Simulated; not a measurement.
`CB[NH][GaH2]` + H₂O → `OB[NH][GaH2]` + CH₄  (formal hydrolysis of a B–C bond)

Program: an electronic-structure code. Geometries: PBE0-D4/def2-TZVP. ΔE: electronic, gas phase. CCSD(T)/CBS adds triple-zeta CCSD(T) − MP2 to the extrapolated MP2 energy (def2 sets, frozen cores). This one scheme is used for every species. DFT in def2-TZVPP. For Ga outer-core shells are correlated without core-valence functions, which leaves a few kJ/mol of doubt a bond. Scalar relativity is left out up to krypton. One conformer a species, not always the lowest. Close contacts that the SMILES don't draw, and that count in the energies: Ga···O 2.21 Å in `OB[NH][GaH2]`.

```json
{"species": "`CB[NH][GaH2]`", "r2SCAN energy (Eh)": "-2046.78056"}
{"species": "H₂O", "r2SCAN energy (Eh)": "-76.42320"}
{"species": "`OB[NH][GaH2]`", "r2SCAN energy (Eh)": "-2082.75046"}
{"species": "CH₄", "r2SCAN energy (Eh)": "-40.50087"}
```

Question: Work out ΔE.

Answer: ΔE = (-2082.75046) + (-40.50087) − (-2046.78056) − (-76.42320) = -0.04757 Eh = -124.9 kJ/mol. CCSD(T)/CBS gives -113.9 kJ/mol.

Largest T1 diagnostic among the species: 0.013.

From PBE to PBE0 (25 % exact exchange), in def2-TZVPP and without D4, ΔE moves by −3.3 kJ/mol. In def2-TZVPP, CCSD(T) changes the Hartree–Fock value by +7.3 kJ/mol (the triples alone add −0.1 kJ/mol) and MP2 changes it by +7.7 kJ/mol. At CCSD(T), def2-SVP lies −28.3 kJ/mol from the extrapolated value and def2-TZVPP −6.4 kJ/mol.

Wall times of runs on species here (3 to 11 atoms): PBE0-D4/def2-TZVPP single point (4 runs), 0.2 to 4 s each; CCSD(T)/def2-SVP single point (4 runs), 0.15 to 7 s each; CCSD(T)/def2-TZVPP single point (4 runs), 0.3 s to 2.6 min each; PBE0-D4/def2-TZVP vibrational analysis (4 runs), 0.8 s to 2.4 min each. They ran on 2 to 4 threads of Arm Neoverse V1 or Arm Neoverse V2 (where recorded). Some hosts were shared, and the program was a development build.
